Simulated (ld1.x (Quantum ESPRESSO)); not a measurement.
## Scattering properties, ultrasoft potential for erbium

Er, ultrasoft, made with ld1.x (Quantum ESPRESSO) 7.5 (LDA (PZ), scalar-relativistic). Core [Kr] 4d10, reference 4f12 5s2 5p6 5d0 6s2 6p0. Waves: 5s (bound): rcut 1.90, rcutus 2.40 bohr; 6s (bound): rcut 1.90, rcutus 2.40 bohr; 5p (bound): rcut 2.00, rcutus 2.55 bohr; 6p (bound, empty): rcut 2.00, rcutus 2.55 bohr; 5d (bound, empty): rcut 2.75, rcutus 3.75 bohr; 5d channel at 1.65 Ry: rcut 2.75, rcutus 3.75 bohr; 4f (bound): rcut 0.60, rcutus 0.75 bohr; 4f channel at 0.55 Ry: rcut 0.60, rcutus 0.75 bohr. Local part: all-electron potential smoothed inside 1.10 bohr (lloc = -1). Core correction: a·sin(br)/r model core inside 0.60 bohr. Augmentation charge: built from norm-conserving waves at rcut, not smoothed further.

The phase is arctan(r·u′/u) with u = r·R(r), unwrapped; energies in Ry, scanned from -6 to 5 Ry. A pole is an energy at which the radial function vanishes at the test radius. The pseudo phase is shifted by a multiple of π to meet the all-electron one at the reference energy, and phase errors are pseudo minus all-electron; the curves can meet again beyond the range given. Levels narrower than the energy grid can be missing from the lists of poles. n/a: not evaluated, since a narrow level or a reset projector energy made the automatic matching unsafe.

```csv
channel,radius (bohr),reference energy (Ry),"poles, all-electron","poles, pseudo",unbroken range about the reference energy with phases within 0.05 rad,phase error 1 Ry above the reference energy (rad)
s,4.05,-0.29,"0.36, 3.88",0.89,not even at the reference energy,+0.136
d,4.05,-0.08,"0.17, 2.54","0.08, 2.26, 3.80",not even at the reference energy,+0.325
f,4.05,-0.25,"1.87, 4.81","1.76, 4.68",n/a,n/a
```

A Bessel basis up to 400 Ry misses an occupied level by 0.16 Ry, so cutoffs and ghosts were not judged. Its overlap operator is not positive definite in a basis up to 400 Ry (lowest eigenvalue s -0.34, p -0.86), so the file is unfit for use: the generalised eigenproblem breaks down once the basis is large enough, and its test numbers describe a broken file. The potential misses its own reference levels by up to 2.2 eV, so it is not fit for use.

Phases in the s channel:

```tsv
E (Ry)	all-electron	pseudo
-6.00	1.466	1.465
-5.48	1.461	1.460
-4.96	1.454	1.454
-4.44	1.447	1.446
-3.92	1.436	1.439
-3.40	1.427	1.425
-2.88	1.411	1.409
-2.36	1.390	1.387
-1.84	1.357	1.353
-1.32	1.294	1.290
-0.80	1.108	1.124
-0.28	-0.714	-0.015
0.24	-1.525	-1.351
0.76	-1.683	-1.546
1.28	-1.854	-1.634
1.80	-2.658	-1.713
2.32	-4.345	-1.839
2.84	-4.579	-2.279
3.36	-4.662	-4.051
3.88	-4.712	-4.479
4.40	-4.754	-4.593
4.92	-4.802	-4.648
```

Timing: the calculation behind this needed 2.9 s on one thread (processor not recorded).
